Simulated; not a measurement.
All-electron atom: Hs V in [Rn] 5f14 6d4. All-electron calculation, Dirac Kohn-Sham, PBEsol, spin-unpolarised, spherical densities, point nucleus; open shells fill j = l - 1/2 first. Program: a radial shooting solver on a logarithmic mesh with Libxc functionals. Some entries of the table are withheld. Estimate them.

orbital,occ.,eigenvalue (eV),<r^2> (bohr^2)
1s1/2,2,-174484.6,0.0001582
2s1/2,2,-34863.09,0.002268
2p1/2,2,-33737.10,0.001495
2p3/2,4,-24874.72,0.002648
3s1/2,2,-9263.252,0.01493
3p1/2,2,-8762.433,0.01318
3p3/2,4,-6636.516,0.01918
3d3/2,4,-5917.150,0.01409
3d5/2,6,-5539.129,0.01562
4s1/2,2,-2613.958,0.06742
4p1/2,2,-2380.565,0.06602
4p3/2,4,-1783.863,0.09062
4d3/2,4,-1438.156,(1)
4d5/2,6,-1338.624,(2)
4f5/2,6,-883.7200,0.08154
4f7/2,8,-854.9020,0.08470
5s1/2,2,(3),0.2652
5p1/2,2,(4),0.2785
5p3/2,4,(5),0.3810
5d3/2,4,-272.7209,0.4397
5d5/2,6,-248.9370,0.4779
6s1/2,2,-146.5498,1.166
6p1/2,2,-113.1400,1.371
5f5/2,6,-86.5629,0.7357
5f7/2,8,-82.0607,0.7745
6p3/2,4,-81.9398,2.009
6d3/2,4,-45.1896,3.340
6d5/2,0,-42.5608,3.684
7s1/2,0,-42.2441,5.873
7p1/2,0,(6),7.524
7p3/2,0,(7),10.26
6f5/2,0,-17.6676,12.62
6f7/2,0,-17.5157,12.94

Answer. 
(1) 4d3/2 <r^2> (bohr^2): 0.08664
(2) 4d5/2 <r^2> (bohr^2): 0.09375
(3) 5s1/2 eigenvalue (eV): -679.4284
(4) 5p1/2 eigenvalue (eV): -579.2651
(5) 5p3/2 eigenvalue (eV): -413.5488
(6) 7p1/2 eigenvalue (eV): -33.7804
(7) 7p3/2 eigenvalue (eV): -28.2947

The calculation behind this took 0.25 s of wall time on one thread (processor not recorded).
